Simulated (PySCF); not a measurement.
**Static response to an electric field**

C4H12N2P (charge +1).
Geometry (GFN2-xTB, Å), atoms numbered from 1 in this order:
```
atom  x, y, z in Å
C1    -2.6519   -0.0323    0.1959
N2    -1.2241    0.0282   -0.0759
C3    -0.5586    1.3407   -0.0860
C4     0.8740    1.0418   -0.5142
N5     1.1940   -0.2414    0.1311
C6     2.5440   -0.7692    0.0081
P7    -0.1535   -1.1487    0.2866
H8    -3.1832    0.5240   -0.5765
H9    -2.9803   -1.0704    0.1649
H10   -2.9032    0.3932    1.1697
H11   -0.5899    1.8140    0.9002
H12   -1.0691    1.9877   -0.8008
H13    1.5718    1.7991   -0.1539
H14    0.9588    0.9760   -1.6034
H15    2.8307   -0.9269   -1.0337
H16    2.6106   -1.7158    0.5429
H17    3.2418   -0.0638    0.4598
H18   -0.4044   -2.2099   -0.5810
H19   -0.1173   -1.7169    1.5586
```

Level: CAM-B3LYP/def2-SVPD (PySCF), static field, nuclei fixed, core orbitals frozen in the response. The polarisability tensor in these axes (au):

```
x   89.55 -1.60 -1.02
y   -1.60 78.78 -3.69
z   -1.02 -3.69 64.22
```

Question: What are the eigenvalues, a third of the trace, and Δα (Δα² = ½Σ(αi − αj)² over the three pairs)?

Answer: Principal values 63.27, 79.49 and 89.79 au; mean 77.52 au = 11.49 Å³ = 12.78 × 10⁻⁴⁰ C²·m²/J; Δα = 23.16 au (30 % of the mean).

Question: Directions of the eigenvectors, and the extent of the frame along each?

Answer: Largest value along (0.99, -0.14, -0.02), where the nuclei span 6.42 Å; middle along (0.13, 0.96, -0.24), 4.01 Å; least along (0.05, 0.24, 0.97), 2.55 Å. The response follows the extents in order.

Question: Rayleigh depolarisation ratio (linearly polarised light, static tensor)?

Answer: ρ = 3Δα²/(45ᾱ² + 4Δα²) = 1609.2/(270403 + 2145.7) = 0.0059.

Question: What are the principal values of the traceless quadrupole moment, Θ = ½Σq(3rr − r²1), about the centre of nuclear charge?

Answer: -12.88, 2.73, 10.16 D·Å. The values depend on the origin, since the species is charged. The electronic extent ⟨r²⟩ about the same centre is 959 bohr², a root-mean-square distance of 2.05 Å for the 64 electrons.

Question: Sum over states: ᾱ = Σ f/ω², ω in Eh. What share falls to these 8 lowest TDDFT singlets (eV, f)? 5.42, 0.0153; 5.75, 0.0110; 6.68, 0.0007; 7.13, 0.0190; 7.67, 0.0029; 8.02, 0.0526; 8.12, 0.0002; 8.43, 0.0485.

Answer: They add up to 2.07 au, 2.7 % of the 77.52 au; the largest single term is 0.61 au, from the state at 8.02 eV. Terms in order: 0.39, 0.25, 0.01, 0.28, 0.04, 0.61, 0.00, 0.51 au. Higher excitations give the rest. The strengths listed sum to 0.150.

Geometry: GFN2-xTB, one conformer, isolated ion.

Run time: the TDDFT CAM-B3LYP/def2-SVPD run behind this (19 atoms in its input) took 1.7 min (wall time) on one thread of Arm Neoverse N1, with a peak memory of 1.1 GiB. The host was shared, so the time is rough.
